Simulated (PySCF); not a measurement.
# Dipole response of Pa⁹⁰⁺ (protactinium, charge +90)

1s1, 2S determinant. Computed with PySCF 2.14 in an uncontracted even-tempered set (18 s from 330 bohr⁻², ratio 2; 7 p from 490 bohr⁻², ratio 2.2; 4 d from 1500 bohr⁻², ratio 2.2; 4 f from 2200 bohr⁻², ratio 2.2; 3 g from 3300 bohr⁻², ratio 2.2; 2 h from 5000 bohr⁻², ratio 2.2), with scalar relativity by spin-free X2C-1e. Coupled (time-dependent) response in atomic units; α is the mean over directions.

```csv
method,mean α (bohr³),C₆ (like pair),S(−4)
UHF,3.746e-08,4.284e-12,2.408e-15
```

S(−4) is the Cauchy moment in α(ω) = α(0) + S(−4) ω² + …

α(iu) at UHF:

| u (hartree) | α(iu) (bohr³) |
| --- | --- |
| 0 | 3.746e-08 |
| 400 | 3.708e-08 |
| 800 | 3.599e-08 |
| 1600 | 3.222e-08 |
| 2400 | 2.752e-08 |
| 3200 | 2.294e-08 |
| 4000 | 1.897e-08 |
| 6000 | 1.199e-08 |
| 8000 | 7.987e-09 |
| 12000 | 4.136e-09 |
| 20000 | 1.643e-09 |

A single London oscillator, α(iu) = α/(1 + u²/ω²), gives C₆ = (3/4) ω α². Matching the computed C₆ needs ω = 4 × 4.284e-12 / (3 × 3.746e-08²) = 4070 hartree.

For a non-relativistic one-electron ion the exact value is 9/(2Z⁴) = 6.562e-08 bohr³; Hartree-Fock is exact here up to the basis and relativity.

For an ion, C₆ is the dispersion term alone; charge-induced terms of lower order in 1/R come first.

The PySCF run behind this took 11 s of wall time on one thread of Arm Neoverse N1. The host was shared with other jobs. Work shared with other runs, such as the integrals, isn't counted.
